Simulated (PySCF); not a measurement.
The vertical singlet excitations below were computed for one of the candidates. Theory: TDDFT CAM-B3LYP/def2-SVPD, vertical, gas phase, core orbitals frozen in the response (PySCF). Geometries: GFN2-xTB, one conformer each.

```
state  E (eV)  λ (nm)       f
   S1    4.85   255.5   0.041
   S2    5.13   241.7   0.044
   S3    5.58   222.2   0.064
   S4    5.75   215.8   0.014
   S5    5.79   214.0   0.038
   S6    6.00   206.7  0.0061
   S7    6.00   206.6   0.023
   S8    6.25   198.3   0.019
```

Problem. Which candidate is it?
A. `[SiH3]CCC1=NC=CS1`
B. `CN1C=CN(C)[PH]1=S`
C. `C(c1pcpcp1)C`

Solution. B. Its S1 lies at 4.85 eV; the nearest of the others has S1 at 5.52 eV. S1 is HOMO→LUMO+1 (87%). Löwdin shares by element: HOMO carbon 39% or more, nitrogen 36% (atoms not listed hold the other 25%); LUMO carbon 33% or more, sulfur 12% (atoms not listed hold the other 55%). At the same level the other candidates give, for their lowest levels:
- `CCc1pcpcp1`: 3.78 eV (f 0.005); 3.85 eV (f 0.020); 3.96 eV (f 0.000); 4.01 eV (f 0.000); 4.06 eV (f 0.009); T1 2.63 eV; HOMO -8.36, LUMO -1.42 eV
- `[SiH3]CCc1nccs1`: 5.52 eV (f 0.001); 5.61 eV (f 0.125); 6.01 eV (f 0.003); 6.43 eV (f 0.033); 6.81 eV (f 0.003); T1 3.80 eV; HOMO -8.48, LUMO 0.15 eV
Triplets come from the Tamm–Dancoff approximation.

Timing: 3 timed runs behind this (TDDFT CAM-B3LYP/def2-SVPD; inputs of 15 to 17 atoms) needed 37 s to 2.8 min of wall time each, on one thread of AMD EPYC 9B45 (where recorded). Some hosts were shared, so the times are rough.
